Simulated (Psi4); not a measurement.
Here is a job for Psi4.
```
memory 2 GB

molecule {
-1 2
C    -0.69743713    1.26976589   -0.97373762
Si    1.12787997    1.47841563   -0.40851613
C     1.82518887   -0.28718415   -0.26649115
Si    0.74443632   -1.48928787    0.72423978
C    -1.09043530   -1.49492203    0.24691222
Si   -1.88597124    0.22998919    0.12218374
H    -0.68788460    0.82141839   -1.97418819
H    -1.13373573    2.26502458   -1.11022122
H     2.01309083    2.22895841   -1.33983613
H     1.09557657    2.30444820    0.81739520
H     2.00332176   -0.67077254   -1.27457613
H     2.80554758   -0.26000967    0.21422860
H     1.35714351   -2.79292895    1.13710652
H     0.70945790   -0.81796611    2.10482441
H    -1.61842874   -2.09255168    0.99323311
H    -1.23951181   -2.01405024   -0.70355545
H    -2.07459816    0.99126794    1.37562160
H    -3.26270843    0.04356611   -0.41083672
}

set {
  basis sto-3g
  reference uhf
}

energy('ccsd(t)')
print_variables()
```

Q: What does this run give for the MP2 correlation energy, total energy, coupled-cluster correlation energy (without the perturbative part)?

A: 
- MP2 correlation energy: -0.2890 Eh
- total energy: -976.1038 Eh
- coupled-cluster correlation energy (without the perturbative part): -0.3758 Eh

A gas-phase anion may not be bound at this level; its values then depend on the basis.

These values belong to the state on which the SCF converged, which isn't shown to be the lowest.
